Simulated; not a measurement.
C5H6Cl3NZr⁺, that is Zr(C5H4NH2)Cl3 with one electron fewer. Charge 1, multiplicity 2. Geometry PBE-D4/def2-SVP; atoms count from 1.

```
atom   x (Å)   y (Å)   z (Å)
 Zr1   0.586  -1.500  -0.372
  C2  -0.714   0.601   0.588
  N3  -1.690   0.447   1.496
  C4   0.703   0.778   0.876
  C5   1.355   0.963  -0.354
  C6   0.375   0.846  -1.425
  C7  -0.884   0.589  -0.859
  H8  -2.667   0.316   1.216
  H9  -1.491   0.455   2.502
 H10   1.152   0.830   1.875
 H11   2.425   1.167  -0.491
 H12   0.591   0.948  -2.497
 H13  -1.835   0.474  -1.392
Cl14   2.302  -1.941  -1.878
Cl15  -1.351  -2.635  -1.020
Cl16   1.144  -2.336   1.737
```

In the def2 sets Zr takes a core potential; there is no spin–orbit coupling.

Problem. Estimate the Mulliken populations from the PBE0/def2-TZVP orbitals of the program.

Solution. 
```tsv
atom	charge (e)	spin (α − β)	d electrons
Zr1	1.03	0.07	2.06
C2	0.15	0.17	–
N3	-0.27	0.37	–
C4	-0.18	0.02	–
C5	-0.12	0.16	–
C6	-0.12	0.16	–
C7	-0.18	0.02	–
H8	0.31	-0.01	–
H9	0.31	-0.01	–
H10	0.22	0.00	–
H11	0.22	-0.01	–
H12	0.22	-0.01	–
H13	0.22	0.00	–
Cl14	-0.25	0.06	–
Cl15	-0.27	0.01	–
Cl16	-0.27	0.01	–
```
Mulliken values depend strongly on the basis.

Problem. Where does the spin sit?

Solution. Summed by element: Zr 0.07, C 0.54, N 0.37, H -0.05, Cl 0.08, of 1 unpaired in all. Largest on single atoms: N3 0.37, C2 0.17, C6 0.16.

Problem. And the Mayer bond orders between heavy atoms (over 0.3)?

Solution. Zr1–Cl14 1.21 (2.33 Å); Zr1–Cl15 1.19 (2.34 Å); Zr1–Cl16 1.19 (2.34 Å); C2–N3 1.47 (1.34 Å); C2–C4 1.09 (1.46 Å); C2–C7 1.09 (1.46 Å); C4–C5 1.39 (1.40 Å); C5–C6 1.11 (1.46 Å); C6–C7 1.39 (1.40 Å).
